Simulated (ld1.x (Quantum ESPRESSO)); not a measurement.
# Am (Z = 95): variants of one ultrasoft potential

Base potential:

- Element: americium (Am)
- Generator: ld1.x (Quantum ESPRESSO) 7.5
- Type: ultrasoft
- Functional: PBE
- Relativity: fully relativistic
- Frozen core: [Xe] 4f14 5d10
- Valence charge: 17
- Reference configuration: 5f7 6s2 6p6 6d0 7s1.75 7p0.25
- Partial waves: 6s (bound): rcut 1.80, rcutus 2.20 bohr; 7s (bound): rcut 1.80, rcutus 2.20 bohr; 6p (bound): rcut 2.30, rcutus 2.65 bohr; 7p (bound): rcut 2.30, rcutus 2.65 bohr; 6d (bound, empty): rcut 3.15, rcutus 3.75 bohr; 6d channel at 5 Ry: rcut 3.15, rcutus 3.75 bohr; 5f (bound): rcut 1.25, rcutus 1.40 bohr; 5f channel at 0.2 Ry: rcut 1.25, rcutus 1.40 bohr
- Local potential: all-electron potential smoothed inside 1.30 bohr (lloc = -1)
- Core correction: a·sin(br)/r model core inside 1.30 bohr
- Augmentation charge: PSQ, inside the norm-conserving radii

Open shells are filled in proportion to 2j + 1 (rel_dist='average').

Cutoffs, loose and tight: the cutoffs (Ry, on a coarse ladder) from which the occupation-weighted sum of valence levels, in a spherical-Bessel basis at the reference potential, stays within 10 and 1 mRy of its value at 400 Ry. They do not see the model core or the augmentation charge, which bear on the density cutoff. Test errors are all-electron minus pseudo excitation energies from the reference, over the configurations 5f7 6s2 6p6 6d0 7s2 7p0; 5f7 6s2 6p6 6d0 7s1 7p0; 5f7 6s2 6p6 6d0 7s0 7p0; 5f7 6s2 6p6 6d0 7s1.5 7p0; 5f7 6s2 6p6 6d0.5 7s1.5 7p0; 5f8 6s2 6p6 6d0 7s0 7p0; 5f7 6s2 6p6 6d0 7s1 7p1. A dash means not determined; rows that change the core or the reference have their own tests. The largest error is taken over the tests solved by every variant that gives reliable tests at all: 5f7 6s2 6p6 6d0 7s0 7p0; 5f7 6s2 6p6 6d0 7s1 7p0; 5f7 6s2 6p6 6d0 7s1.5 7p0; 5f7 6s2 6p6 6d0 7s2 7p0; 5f7 6s2 6p6 6d0.5 7s1.5 7p0.

Cutoffs are not given where the Bessel-basis levels miss the radial ones by over 6 mRy, ghosts where they miss by over 20 mRy; a channel whose overlap is not positive is not tested.

A file whose overlap is not positive is unfit for use, and its test errors describe a broken file.

```csv
change,outcome,bound ghosts,largest test error (meV)
base,"generated, overlap not positive",not determined (overlap not positive),-48
"augmentation PSQ, radius 1.05 bohr","generated, overlap not positive",not determined (overlap not positive),-3.2
local potential all-electron potential smoothed inside 1.92 bohr (lloc = -1),"generated, overlap not positive",not determined (overlap not positive),-43
"waves 6p (bound): rcut 1.66, rcutus 1.76 bohr; 7p (bound): rcut 1.66, rcutus 1.76 bohr",failed: run_pseudo: Errors in PS-KS equation,–,–
"core [Xe] 4f14 5d10 6s2, valence charge 15; reference 5f7 6p6 6d0 7s2 7p0; waves now 7s (bound): rcut 3.10, rcutus 3.25 bohr; 7s channel at 0.5 Ry: rcut 3.10, rcutus 3.25 bohr; 6p (bound): rcut 2.30, rcutus 2.70 bohr; 7p (bound): rcut 2.30, rcutus 2.70 bohr; 6d (bound): rcut 2.65, rcutus 3.50 bohr; 6d channel at 5 Ry: rcut 2.65, rcutus 3.50 bohr; 5f (bound): rcut 0.85, rcutus 1.05 bohr; 5f channel at 0.2 Ry: rcut 0.85, rcutus 1.05 bohr; local potential all-electron potential smoothed inside 3.15 bohr (lloc = -2); core correction none",failed: chargeps: negative rho,–,–
"waves 6d (bound): rcut 3.15, rcutus 4.46 bohr; 6d channel at 5 Ry: rcut 3.15, rcutus 4.46 bohr","generated, overlap not positive",not determined (overlap not positive),-48
local potential all-electron potential smoothed inside 2.70 bohr (lloc = -2),generated,not determined,-48
```

Cost: 7 timed runs behind this (2 unconverged or failed) lasted 0.39 to 4.8 s of wall time each (median 4.7 s), on one thread (processor not recorded).
